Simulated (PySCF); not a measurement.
Stationary points of [PbH3]− at multiplicity 1, optimised with B3LYP-D3(BJ)/def2-SVPD with def2 ECPs, restricted, density fitting (PySCF 2.14.0). Energies in kcal/mol relative to structure 1; the second column of energies is the same functional in def2-TZVPD with def2 ECPs, the last three are frozen-core wavefunction results in def2-TZVPD with def2 ECPs, all at the same geometries.

Structure 1:

```xyz
4

Pb    -0.0290    -0.0215    -0.6668
H      1.5463    -0.0226     0.3993
H     -0.8017     1.3454     0.4068
H     -0.8122    -1.3717     0.4201
```
Charge -1, spin multiplicity 1.

Structure 2:

```xyz
4

Pb    -0.0002     0.0000     0.0000
H      1.7447     0.0000     0.0000
H     -0.8727     1.5112     0.0000
H     -0.8727    -1.5112     0.0000
```
Charge -1, spin multiplicity 1.

```json
[
 {"structure": "1 pyramidal, angles summing to 274°", "point group": "C3v", "nature": "minimum", "def2-SVPD": "0.0", "def2-TZVPD with def2 ECPs": "0.0", "HF": "0.0", "CCSD": "0.0", "CCSD(T)": "0.0"},
 {"structure": "2 trigonal planar", "point group": "D3h", "nature": "first-order saddle, 1453i cm⁻¹", "def2-SVPD": "57.2", "def2-TZVPD with def2 ECPs": "51.9", "HF": "51.1", "CCSD": "50.2", "CCSD(T)": "?"}
]
```

Question: Fill in the missing entries.

Answer: 
- 2 trigonal planar, CCSD(T): 49.4

Spin–orbit coupling is left out, which matters for heavy atoms.
